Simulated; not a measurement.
ClH$_{4}$InO$_{2}$Si, SMILES `[OH][In]([Cl])[O][SiH3]`. The species carries charge 0 and has multiplicity 1. In takes the def2 core potential.

Z-matrix (Å, degrees):
```
Si
O 1 1.632
H 1 1.487 2 110.4
H 1 1.487 2 110.5 3 120.9
H 1 1.497 2 110.7 3 -119.6
In 2 1.968 1 133.7 3 120.0
Cl 6 2.285 2 118.3 1 -180.0
O 6 1.964 2 118.9 1 -0.1
H 8 0.962 6 111.2 2 0.0
```

What are the harmonic wavenumbers in cm⁻¹ at PBE0-D4/def2-TZVP (finite differences of forces, unscaled)? (Best estimate.)

The program gave: 46, 55, 55, 98, 129, 137, 318, 382, 467, 622, 717, 736, 855, 951, 958, 988, 994, 2161, 2220, 2221, 3866.

Is this a minimum?

Yes, all 21 modes are real.

Give the ideal-gas thermochemistry at 298.15 K and 1 bar (rigid rotor, harmonic oscillator; point group Cs, symmetry number 1).

Zero-point energy 113.5 kJ/mol; H(298) − E = 139.5 kJ/mol; entropy 415.6 J/(mol·K), of which translation 175.8, rotation 121.8, vibration 117.9; G(298) − E = 15.6 kJ/mol. Modes under 100 cm⁻¹ are hindered rotations or soft bends, so the harmonic entropy is rough.

And at 400, 500, 600, 800 and 1000 K?


| T (K) | H − E (kJ/mol) | S (J/mol/K) | G − E (kJ/mol) |
| --- | --- | --- | --- |
| 400 | 152.7 | 453.4 | -28.7 |
| 500 | 167.0 | 485.2 | -75.7 |
| 600 | 182.3 | 513.1 | -125.6 |
| 800 | 215.0 | 560.2 | -233.1 |
| 1000 | 249.9 | 599.1 | -349.1 |

Rotational constants (cm⁻¹)?

0.1215, 0.03303, 0.02621.

Wall times of runs on this molecule (9 atoms): PBE0-D4/def2-TZVP relaxation, 3.7 min; PBE0-D4/def2-TZVP vibrational analysis, 4.5 min. They ran on 4 threads of Arm Neoverse N1. The hosts were shared, so the times are rough. The program was a development build.
